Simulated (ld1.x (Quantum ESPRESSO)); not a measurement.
## potassium TM: all-electron and pseudo phase curves

| Property | Result |
| --- | --- |
| Element | potassium (K) |
| Generator | ld1.x (Quantum ESPRESSO) 7.5 |
| Type | norm-conserving Troullier–Martins (Kleinman–Bylander form) |
| Functional | BLYP |
| Relativity | scalar-relativistic |
| Frozen core | [Ne] 3s2 |
| Valence charge | 7 |
| Reference configuration | 3p6 4s1 4p0 |
| Partial waves | 4s (bound): rc 4.20 bohr; 3p (bound): rc 1.45 bohr; 3d channel at -0.05 Ry: rc 3.25 bohr |
| Local potential | the d channel |
| Core correction | a·sin(br)/r model core inside 1.35 bohr |

The phase is arctan(r·u′/u) with u = r·R(r), unwrapped; energies in Ry, scanned from -3 to 5 Ry. A pole is an energy at which the radial function vanishes at the test radius. The pseudo phase is shifted by a multiple of π to meet the all-electron one at the reference energy, and phase errors are pseudo minus all-electron; the curves can meet again beyond the range given. Levels narrower than the energy grid can be missing from the lists of poles.

```json
{"channel": "s", "radius (bohr)": "4.54", "reference energy (Ry)": "-0.17", "poles, all-electron": "-2.57, 0.38, 2.98", "poles, pseudo": "-1.49, 0.37, 2.47", "unbroken range about the reference energy with phases within 0.05 rad": "-1.5 to 1.0", "phase error 1 Ry above the reference energy (rad)": "-0.021"}
{"channel": "p", "radius (bohr)": "4.54", "reference energy (Ry)": "-1.37", "poles, all-electron": "-1.37, 0.81, 3.47", "poles, pseudo": "-1.37, 0.88, 3.61", "unbroken range about the reference energy with phases within 0.05 rad": "below -0.1", "phase error 1 Ry above the reference energy (rad)": "+0.009"}
{"channel": "d", "radius (bohr)": "4.54", "reference energy (Ry)": "-0.05", "poles, all-electron": "0.28, 1.66, 4.23", "poles, pseudo": "0.30, 2.02", "unbroken range about the reference energy with phases within 0.05 rad": "below 0.4", "phase error 1 Ry above the reference energy (rad)": "+0.762"}
```

Note: ghost state, extra bound levels that the all-electron valence spectrum of the same l lacks: s at -20.3 eV. A true bound ghost makes a file unfit for plane-wave use.

Phases in the d channel:

```
E (Ry)  all-electron  pseudo
 -3.00         1.444   1.444
 -2.76         1.439   1.439
 -2.52         1.433   1.433
 -2.28         1.426   1.426
 -2.04         1.418   1.418
 -1.80         1.409   1.409
 -1.56         1.397   1.397
 -1.32         1.382   1.382
 -1.08         1.363   1.363
 -0.84         1.337   1.337
 -0.60         1.297   1.297
 -0.36         1.224   1.225
 -0.12         1.026   1.026
  0.12        -0.776  -0.743
  0.36        -1.690  -1.650
  0.60        -2.053  -1.917
  0.84        -3.458  -2.558
  1.08        -4.392  -4.052
  1.32        -4.592  -4.460
  1.56        -4.684  -4.595
  1.80        -4.748  -4.666
  2.04        -4.810  -4.715
  2.28        -4.893  -4.758
  2.52        -5.067  -4.801
  2.76        -5.869  -4.856
  3.00        -7.356  -4.944
  3.24        -7.638  -5.156
  3.48        -7.734  -6.144
  3.72        -7.787  -7.370
  3.96        -7.822  -7.623
  4.20        -7.850  -7.717
  4.44        -7.876  -7.768
  4.68        -7.902  -7.801
  4.92        -7.933  -7.827
```

The run behind this took 2 s (wall time) on one thread (processor not recorded).
